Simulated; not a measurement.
`[BH2][GeH2][O][SiH2]F` + `[SiH3]C[AsH2]` → `B[AsH]C[SiH3]` + `F[SiH2][O][GeH3]`  (cleavage of the B–Ge bond)

Isolated molecules relaxed with PBE0-D4/def2-TZVP; ΔE leaves out vibrations. CBS: MP2 limit from def2 TZ/QZ plus the TZ coupled-cluster correction, frozen cores. DFT in def2-TZVPP. For As, Ge outer-core shells are correlated without core-valence functions, which leaves a few kJ/mol of doubt a bond. Scalar relativity is left out up to krypton. Each species was taken in one conformer, which may not be the lowest.

`[BH2][GeH2][O][SiH2]F`:

Cartesian coordinates in Å:
```
B 0.986 -2.353 0.439
Ge 0.357 -0.758 -0.687
O -0.276 0.512 0.401
Si -0.879 2.004 0.330
F -1.123 2.509 1.821
H 0.910 -2.340 1.628
H 1.437 -3.311 -0.112
H 1.494 -0.112 -1.508
H -0.789 -1.122 -1.656
H -2.194 2.024 -0.357
H 0.077 2.948 -0.299
```

`[SiH3]C[AsH2]`:

Z-matrix (Å, degrees):
```
Si
C 1 1.867
H 1 1.487 2 109.7
H 1 1.491 2 111.7 3 120.3
H 1 1.487 2 109.7 3 -119.5
As 2 1.981 1 114.3 3 59.8
H 2 1.093 1 111.0 3 -60.9
H 2 1.093 1 111.0 3 -179.5
H 6 1.526 2 95.8 1 -45.9
H 6 1.526 2 95.8 1 46.2
```

`B[AsH]C[SiH3]`:

Z-matrix (Å, degrees):
```
C
As 1 1.971
Si 1 1.868 2 111.9
H 1 1.091 2 108.3 3 124.3
H 1 1.093 2 105.9 3 -120.6
B 2 1.972 1 104.6 3 61.0
H 2 1.515 1 100.9 3 -43.2
H 3 1.488 1 108.9 2 -60.6
H 3 1.491 1 112.2 2 178.7
H 3 1.487 1 109.7 2 58.1
H 6 1.195 2 119.3 1 39.7
H 6 1.193 2 119.4 1 -150.6
```

`F[SiH2][O][GeH3]`:

```xyz
9

F     1.510    1.784    0.486
Si    0.139    1.517   -0.292
O    -0.590    0.202    0.293
Ge   -0.262   -1.550    0.318
H    -0.738    2.684   -0.061
H     0.504    1.342   -1.719
H     0.583   -1.895   -0.919
H    -1.637   -2.225    0.276
H     0.490   -1.859    1.618
```

| level | ΔE (kJ/mol) |
| --- | --- |
| PBE-D4 | -42.1 |
| PBE0-D4 | -40.6 |
| ωB97X-V | -36.5 |
| PBE0 | -38.7 |
| MP2/def2-TZVPP | -45.7 |
| CCSD/def2-TZVPP | -36.3 |
| HF/def2-QZVPP | -28.9 |
| MP2/CBS(def2) | -45.2 |

Q: What does CCSD(T)/CBS give? (Estimate.)

A: The calculation gave: -39.2 kJ/mol. The listed levels differ from it by -2.9, -1.4, 2.7, 0.5, -6.5, 2.9, 10.3, -6.0 kJ/mol.

Largest T1 diagnostic among the species: 0.014.

In def2-TZVPP, CCSD(T) changes the Hartree–Fock value by −11.1 kJ/mol (the triples alone add −3.3 kJ/mol) and MP2 changes it by −17.1 kJ/mol. The D4 term adds −3.6 kJ/mol with B3LYP and −1.9 kJ/mol with PBE0; it sums over pairs of atoms, weighted by their polarisabilities, and B3LYP, whose exchange is more repulsive, gets the larger term.

B3LYP here is the variant with VWN-RPA as its local correlation; programs differ in this.

CCSD(T)/CBS has its own doubt, a few kJ/mol and more with outer-core shells, so smaller differences from it don't rank the levels.

Wall-clock times of runs on species here (9 to 12 atoms): PBE-D4/def2-TZVPP single point (4 runs), 2.2 to 4.5 s each; PBE0-D4/def2-TZVPP single point (4 runs), 2.7 to 6.5 s each; wB97X-V/def2-TZVPP single point (4 runs), 7.5 to 14 s each; PBE0-D4/def2-TZVP relaxation (4 runs), 25 s to 2.7 min each; PBE0-D4/def2-TZVP vibrational analysis (2 runs), 99 s to 3.5 min each; CCSD(T)/def2-TZVPP single point (4 runs), 2.1 to 6.8 min each. They ran on 2 to 4 threads of Arm Neoverse V1 or Arm Neoverse V2. The hosts were shared, so the times are rough. The program was a development build.
